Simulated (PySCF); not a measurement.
The geometry is a symmetric top (two equal second moments of its nuclear charge) and had no frequency check at the DFT level, so a distortion to lower symmetry isn't ruled out.

Delta-SCF ions had no search for a lower state. 

Cartesian coordinates (Å):
```xyz
22

C     -4.3280     1.3429    -0.0048
C     -3.8239     2.4633    -0.0049
C     -2.9155     3.4701    -0.0047
C     -1.8856     4.1401    -0.0041
C     -0.5770     4.4956    -0.0029
C      0.6516     4.5021    -0.0016
C      1.9446     4.0933     0.0001
C      2.9816     3.4345     0.0015
C      3.8483     2.3916     0.0027
C      4.3649     1.2769     0.0036
C      4.5305    -0.0690     0.0044
C      4.3628    -1.2861     0.0049
C      3.7746    -2.5079     0.0050
C      2.9755    -3.4412     0.0048
C      1.8200    -4.1510     0.0041
C      0.6431    -4.5036     0.0030
C     -0.7127    -4.4758     0.0014
C     -1.8933    -4.1358    -0.0001
C     -3.0188    -3.3794    -0.0015
C     -3.8282    -2.4551    -0.0027
C     -4.3664    -1.2104    -0.0037
C     -4.5478     0.0047    -0.0044
```
Charge 0, multiplicity 1.

Task: Estimate the LUMO, HOMO, vertical ionisation energy (Delta-SCF), vertical electron affinity (Delta-SCF) and total energy that CAM-B3LYP-D3(BJ)/def2-SVP (PySCF) returns for this input.

Result: 
```
Quantity                                      Result
--------------------------------------  ------------
LUMO                                        -2.45 eV
HOMO                                        -7.78 eV
vertical ionisation energy (Delta-SCF)       8.13 eV
vertical electron affinity (Delta-SCF)       2.08 eV
total energy                            -836.5612 Ha
```
